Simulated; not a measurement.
A set of 12 reactions (ligand exchange), with CCSD(T)/CBS values in kJ/mol:

```json
{"reaction": "`CC(C)(C)[CH2][Zr]([F])([F])[F]` + CH₃NH₂ → `C[NH][Zr]([F])([F])[F]` + `CC(C)(C)C`", "ΔE": "-113.9"}
{"reaction": "`C[SiH2]CCl` + CH₃NH₂ → `CN[SiH2]CCl` + CH₄", "ΔE": "-58.0"}
{"reaction": "`C[O][Sb]([SiH3])[Cl]` + HCl → `C[O][Sb]([Cl])[Cl]` + SiH₄", "ΔE": "-79.7"}
{"reaction": "`[CH3][Ga]([CH3])[SiH3]` + `CBNC` → `CBN(C)[SiH3]` + `[CH3][GaH][CH3]`", "ΔE": "-13.2"}
{"reaction": "`C[CH2][Al]([F])[Cl]` + H₂S → `[F][Al]([SH])[Cl]` + `CC`", "ΔE": "-115.8"}
{"reaction": "`[SiH3]C[CH2][InH2]` + HI → `[InH2][I]` + `CC[SiH3]`", "ΔE": "-180.0"}
{"reaction": "`CNB(O)F` + `[NH2][GeH3]` → `OB(F)[NH][GeH3]` + CH₃NH₂", "ΔE": "-12.2"}
{"reaction": "`OBCOB(F)F` + H₂Te → `OB[TeH]` + `COB(F)F`", "ΔE": "-38.0"}
{"reaction": "`CC(C)(C)[CH2][Zr]([F])([F])[F]` + H–F → `[F][Zr]([F])([F])[F]` + `CC(C)(C)C`", "ΔE": "-216.7"}
{"reaction": "`CNB(O)F` + CH₃SH → `CSB(O)F` + CH₃NH₂", "ΔE": "38.5"}
{"reaction": "`C[O][Sb]([SiH3])[Cl]` + CH₃OH → `C[O][Sb]([SiH3])[O]C` + HCl", "ΔE": "62.6"}
{"reaction": "`[CH3][AlH][Zn][CH3]` + H₂Te → `[CH3][AlH][TeH]` + `[CH3][ZnH]`", "ΔE": "-108.1"}
```

Calculated with an electronic-structure code (gas phase, PBE0-D4/def2-TZVP geometries, no zero-point term in ΔE). CCSD(T)/CBS is the MP2 limit (def2-TZVPP, def2-QZVPP) plus CCSD(T) − MP2 in def2-TZVPP, frozen cores. This one scheme is used for every species. DFT in def2-TZVPP. B3LYP here is the variant with VWN-RPA as its local correlation; programs differ in this. def2 core potentials past Kr. For Ga, Ge, I, In, Sb, Te, Zr outer-core shells are correlated without core-valence functions, which leaves a few kJ/mol of doubt a bond. Scalar relativity is left out up to krypton. One conformer a species, not always the lowest.

Task: Give the mean, mean absolute and largest difference (level minus CCSD(T)/CBS, kJ/mol) for: PBE-D4, PBE0-D4, B3LYP-D4, ωB97X-V, ωB97M-V, B2PLYP, PBE, PBE0, B3LYP, HF/def2-TZVPP, SCS-MP2/def2-TZVPP, CCSD/def2-TZVPP, CCSD(T)/def2-TZVPP, CCSD/CBS(def2). (Estimate.)

Result: Computed: 
```csv
level,mean,mean absolute,largest
PBE-D4,2.3,5.7,19.0
PBE0-D4,1.5,4.5,13.5
B3LYP-D4,-1.5,5.0,-16.3
ωB97X-V,-1.6,4.0,-20.3
ωB97M-V,-0.3,3.5,-14.0
B2PLYP,-3.7,5.4,-23.7
PBE,1.5,7.8,22.9
PBE0,0.6,6.9,-17.4
B3LYP,-2.8,9.0,-32.1
HF/def2-TZVPP,-8.8,14.7,-45.5
SCS-MP2/def2-TZVPP,-3.7,3.8,-9.6
CCSD/def2-TZVPP,0.4,2.8,-6.2
CCSD(T)/def2-TZVPP,0.7,2.4,-6.0
CCSD/CBS(def2),-0.3,1.9,-5.4
```

The largest T1 diagnostic in the set is 0.018, for `[F][Zr]([F])([F])[F]` (customary mark 0.02).

CCSD(T)/CBS is a level of theory with its own doubt, and the functionals carry their triple-zeta basis error, so these figures describe this set and don't rank the functionals.

Wall times of runs on species here (2 to 20 atoms): PBE-D4/def2-TZVPP single point (39 runs), 0.2 to 15 s each on 2 to 4 threads, plus one NVIDIA H100 GPU for 3 of the runs; wB97X-V/def2-TZVPP single point (39 runs), 0.4 to 17 s each on 2 to 4 threads, plus one NVIDIA H100 GPU for 3 of the runs; PBE0-D4/def2-TZVP relaxation (39 runs), 0.6 s to 3.4 min each on 2 to 4 threads, plus one NVIDIA H100 GPU for 3 of the runs; CCSD(T)/def2-TZVPP single point (37 runs), 0.25 s to 12 min each on 2 to 4 threads, plus one NVIDIA H100 GPU for 3 of the runs. They ran on various AMD EPYC, Arm Neoverse and Intel Xeon processors (where recorded). Some hosts and some GPUs were shared, and the program was a development build.
